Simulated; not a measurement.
Reactions of `[OH][SnH2][AlH2]`.

Isolated molecules relaxed with PBE0-D4/def2-TZVP; ΔE leaves out vibrations. CBS: MP2 limit from def2 TZ/QZ plus the TZ coupled-cluster correction, frozen cores. This one scheme is used for every species. Functionals use def2-TZVPP. B3LYP here is the variant with VWN-RPA as its local correlation; programs differ in this. Elements past krypton have def2 core potentials. For Ga, I, Sn outer-core shells are correlated without core-valence functions, which leaves a few kJ/mol of doubt a bond. Scalar relativity is left out up to krypton. Each species was taken in one conformer, which may not be the lowest. Close contacts that the SMILES don't draw, and that count in the energies: Al···F 2.08 Å in `C=C(F)[SiH2][O][AlH2]`.

```
                                                                     reaction  B3LYP-D4 (kJ/mol)  PBE-D4 (kJ/mol)
`[OH][SnH2][AlH2]` + `C=C(F)[SiH2]O` → `C=C(F)[SiH2][O][AlH2]` + `[OH][SnH3]`               -142             -122
                       `[OH][SnH2][AlH2]` + H₂S → `[AlH2][SH]` + `[OH][SnH3]`                -79              -74
                      `[OH][SnH2][AlH2]` + NH₃ → `[NH2][SnH2][OH]` + `[AlH3]`                 47               57
          `[OH][SnH2][AlH2]` + `N[SiH2]S` → `N[SiH2][S][AlH2]` + `[OH][SnH3]`                -89              -85
         `[OH][SnH2][AlH2]` + `[OH][GaH2]` → `[AlH2][O][GaH2]` + `[OH][SnH3]`               -116              -94
           `[OH][SnH2][AlH2]` + `N[SiH3]` → `[OH][SnH2][NH][SiH3]` + `[AlH3]`                 25               37
                         `[OH][SnH2][AlH2]` + HI → `[AlH2][I]` + `[OH][SnH3]`               -113             -106
         `[OH][SnH2][AlH2]` + `[AlH2][SH]` → `[AlH2][S][AlH2]` + `[OH][SnH3]`                -80              -75
                        `[OH][SnH2][AlH2]` + H–F → `[OH][SnH2][F]` + `[AlH3]`                -30              -16
```

Q: Give the CCSD(T)/CBS values in the same order. (An estimate is asked.)

A: the program gave: -145, -79, 44, -90, -111, 19, -118, -83, -22 kJ/mol.

Largest T1 diagnostic: 0.015, for `[OH][GaH2]`.

Wall-clock times of runs on species here (2 to 12 atoms): PBE-D4/def2-TZVPP single point (20 runs), 0.2 to 4.1 s each on 2 to 4 threads; B3LYP-D4/def2-TZVPP single point (20 runs), 0.25 to 8.5 s each on 2 to 4 threads; CCSD(T)/def2-TZVPP single point (20 runs), 0.25 s to 7.2 min each on 2 to 4 threads, plus one NVIDIA H100 GPU for one of the runs; PBE0-D4/def2-TZVP vibrational analysis (17 runs), 1.2 s to 3.6 min each on 2 to 4 threads. They ran on various AMD EPYC and Arm Neoverse processors (where recorded). Some hosts and some GPUs were shared, so the times are rough. The program was a development build.
